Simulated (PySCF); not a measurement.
Electronic absorption of C4H9FOSi

Compound: C₄H₉FOSi.
SMILES: `FC[Si@@H]1CCCO1`

Computed with TDDFT CAM-B3LYP/def2-SVPD, vertical, gas phase, core orbitals frozen in the response (PySCF 2.14.0, density-fitted response routines). Isolated species at its PBE0-D3(BJ)/def2-SVP geometry (one conformer only).

```tsv
state	E (eV)	ν̃ (cm⁻¹)	f	|μ| (D)	main configurations (H = HOMO, L = LUMO)
S1	6.97	56230	0.0038	0.38	H→L+1 (44%), H→L (43%)
S2	7.59	61260	0.0055	0.44	H→L (41%), H→L+1 (29%), H-1→L+1 (9%)
S3	7.84	63210	0.023	0.87	H-1→L (44%), H-1→L+1 (30%)
S4	7.99	64470	0.081	1.63	H→L+2 (75%)
S5	8.23	66420	0.015	0.70	H-1→L+1 (37%), H-1→L (27%)
S6	8.33	67160	0.015	0.70	H-2→L (37%), H-2→L+1 (21%)
S7	8.45	68120	0.0084	0.51	H→L+3 (38%), H-3→L (15%), H-3→L+1 (11%)
S8	8.49	68460	0.056	1.31	H-3→L (38%), H→L+3 (31%)
S9	8.63	69600	0.0008	0.16	H→L+4 (50%)
S10	8.77	70770	0.045	1.17	H-1→L+2 (53%), H→L+5 (9%)
```

Triplets (Tamm–Dancoff): T1 6.58 eV, H→L+1 (46%), H→L (32%); T2 7.32 eV, H→L (27%), H-1→L+1 (26%), H-1→L (16%); T3 7.49 eV, H→L (21%), H-1→L+1 (19%), H-1→L (19%); T4 7.70 eV, H→L+2 (64%).

The lowest singlet comes at 178 nm (673 kJ/mol) in the vacuum ultraviolet; it is very weak; its leading configuration is HOMO→LUMO+1 (44%). The most intense listed level is S4 at 7.99 eV (155 nm, f = 0.081), 1.02 eV above S1. Löwdin shares by element: HOMO oxygen 39%, carbon 22% or more, silicon 11% (atoms not listed hold the other 28%); LUMO carbon 23% or more, silicon 17%, oxygen 10% (atoms not listed hold the other 50%). Of the 10 states listed, 6 reach f = 0.01 and none stays under 0.0005. The oscillator strengths of these states sum to 0.253; summed over the whole spectrum of an exact calculation they would give the number of electrons, 64 (Thomas–Reiche–Kuhn). Weighted by f, the mean energy of these states is 8.26 eV. The vertical ionisation energy (ΔSCF) is 10.03 eV, 1.26 eV above S10. The window holds the lowest 10 singlets.

Time and hardware: a run of the TDDFT CAM-B3LYP/def2-SVPD calculation behind this (16 atoms in its input) took 6.3 min (wall time) on one thread of AMD EPYC 7R43, with a peak memory of 1 GiB. The host was shared with other jobs, which can slow a run.
